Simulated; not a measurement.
Consider the formal exchange of groups at a Ge–C bond: `F/C=[CH]\[GeH2][F]` + `[OH][InH2]` → `[F][GeH2][InH2]` + `O/C=C\F`.

Program: an electronic-structure code. Geometries: PBE0-D4/def2-TZVP. ΔE: electronic, gas phase. CBS: MP2 limit from def2 TZ/QZ plus the TZ coupled-cluster correction, frozen cores. Double bonds are as drawn, so ΔE can hold a change between cis and trans. Functionals use def2-TZVPP. B3LYP here is the variant with VWN-RPA as its local correlation; programs differ in this. Elements past krypton have def2 core potentials. For Ge, In outer-core shells are correlated without core-valence functions, which leaves a few kJ/mol of doubt a bond. Scalar relativity is left out up to krypton. Each species was taken in one conformer, which may not be the lowest.

```tsv
level	ΔE (kJ/mol)	difference from CCSD(T)/CBS
PBE-D4	47.3	-24.6
r2SCAN-D4	58.3	-13.6
B3LYP-D4	54.0	-17.9
ωB97X-V	60.6	-11.3
B2PLYP	65.2	-6.7
PBE	45.6	-26.3
PBE0	45.3	-26.6
MP2/def2-TZVPP	82.0	10.1
SCS-MP2/def2-TZVPP	79.4	7.5
CCSD/def2-TZVPP	68.8	-3.1
CCSD(T)/def2-TZVPP	71.6	-0.3
HF/def2-QZVPP	57.4	-14.5
MP2/def2-QZVPP	82.2	10.3
SCS-MP2/def2-QZVPP	80.0	8.1
HF/CBS(def2)	57.4	-14.5
MP2/CBS(def2)	82.4	10.5
CCSD(T)/CBS	71.9	0
```

Largest T1 diagnostic among the species: 0.017.

In def2-TZVPP, CCSD(T) changes the Hartree–Fock value by +14.2 kJ/mol (the triples alone add +2.8 kJ/mol) and MP2 changes it by +24.6 kJ/mol.

CCSD(T)/CBS has its own doubt, a few kJ/mol and more with outer-core shells, so smaller differences from it don't rank the levels.

Wall times of runs on species here (5 to 9 atoms): PBE-D4/def2-TZVPP single point (4 runs), 1 to 4 s each; r2SCAN-D4/def2-TZVPP single point (4 runs), 1.8 to 8 s each; MP2/def2-QZVPP single point (3 runs), 12 to 30 s each; CCSD(T)/def2-TZVPP single point (4 runs), 9 s to 3 min each. They ran on 2 to 4 threads of AMD EPYC 7R13 or Arm Neoverse V1. The hosts were shared, so the times are rough. The program was a development build.
